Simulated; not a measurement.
The numbers below are computed, except where a source is named.
Ac, configuration [Rn] 6d1 7s2.

Level of theory: scalar-relativistic Kohn-Sham, LDA (Slater exchange, Perdew-Wang correlation), spin-polarised, spherical densities, point nucleus; open shells are filled with parallel spins first (spin-orbit coupling, left out, can overturn this in heavy ions); hard spherical wall at 20 bohr (a radial shooting solver on a logarithmic mesh with Libxc functionals).

Energy parts (eV):
total: -699082.71
kinetic: 812075.41
electron-nucleus: -1761591.34
Hartree: 262184.00
exchange-correlation: -11750.78

Orbitals (lengths in bohr, moments of r in powers of bohr; r(90%) holds 90 % of the orbital's charge):
| orbital | occ. | eigenvalue (eV) | r(90%) | <r> | <r^2> |
|---|---|---|---|---|---|
| 1s up | 1 | -107044.0 | 0.0264 | 0.01432 | 0.0002870 |
| 1s down | 1 | -107044.0 | 0.0264 | 0.01432 | 0.0002870 |
| 2s up | 1 | -19762.33 | 0.0939 | 0.06019 | 0.004308 |
| 2s down | 1 | -19762.32 | 0.0939 | 0.06019 | 0.004308 |
| 2p up | 3 | -16594.04 | 0.0910 | 0.05564 | 0.003793 |
| 2p down | 3 | -16594.04 | 0.0910 | 0.05564 | 0.003793 |
| 3s up | 1 | -4927.700 | 0.228 | 0.1553 | 0.02762 |
| 3s down | 1 | -4927.695 | 0.228 | 0.1553 | 0.02762 |
| 3p up | 3 | -4040.978 | 0.238 | 0.1588 | 0.02928 |
| 3p down | 3 | -4040.973 | 0.238 | 0.1588 | 0.02928 |
| 3d up | 5 | -3233.113 | 0.223 | 0.1443 | 0.02432 |
| 3d down | 5 | -3233.105 | 0.223 | 0.1443 | 0.02432 |
| 4s up | 1 | -1223.493 | 0.483 | 0.3378 | 0.1288 |
| 4s down | 1 | -1223.484 | 0.483 | 0.3378 | 0.1288 |
| 4p up | 3 | -933.5532 | 0.524 | 0.3628 | 0.1494 |
| 4p down | 3 | -933.5442 | 0.524 | 0.3628 | 0.1494 |
| 4d up | 5 | -628.9641 | 0.559 | 0.3776 | 0.1641 |
| 4d down | 5 | -628.9537 | 0.559 | 0.3775 | 0.1641 |
| 4f up | 7 | -301.0283 | 0.590 | 0.3788 | 0.1688 |
| 4f down | 7 | -301.0172 | 0.590 | 0.3788 | 0.1688 |
| 5s up | 1 | -262.8560 | 1.01 | 0.7135 | 0.5691 |
| 5s down | 1 | -262.8268 | 1.01 | 0.7135 | 0.5691 |
| 5p up | 3 | -175.0899 | 1.15 | 0.8046 | 0.7268 |
| 5p down | 3 | -175.0611 | 1.15 | 0.8046 | 0.7268 |
| 5d up | 5 | -80.1675 | 1.41 | 0.9612 | 1.051 |
| 5d down | 5 | -80.1353 | 1.40 | 0.9611 | 1.050 |
| 6s up | 1 | -40.8745 | 2.27 | 1.598 | 2.854 |
| 6s down | 1 | -40.7276 | 2.27 | 1.595 | 2.842 |
| 6p up | 3 | -20.3529 | 2.86 | 1.979 | 4.412 |
| 6p down | 3 | -20.0918 | 2.85 | 1.972 | 4.380 |
| 6d up | 1 | -2.5307 | 5.50 | 3.508 | 14.61 |
| 6d down | 0 | -2.1676 | 5.68 | 3.581 | 15.36 |
| 7s up | 1 | -4.2253 | 6.22 | 4.272 | 20.57 |
| 7s down | 1 | -3.9052 | 6.35 | 4.346 | 21.33 |
| 7p up | 0 | -1.3188 | 9.03 | 6.107 | 42.35 |
| 7p down | 0 | -1.1580 | 9.35 | 6.303 | 45.17 |
| 7d up | 0 | 0.6366 | 15.4 | 11.17 | 136.1 |
| 7d down | 0 | 0.6657 | 15.5 | 11.29 | 139.1 |

The highest occupied level is 6d up at -2.531 eV. The density falls to 0.001 e/bohr^3 at r = 5.52 bohr. The pressure on the wall is 0.00000101 GPa.

The calculation behind this needed 0.53 s on one thread (processor not recorded).
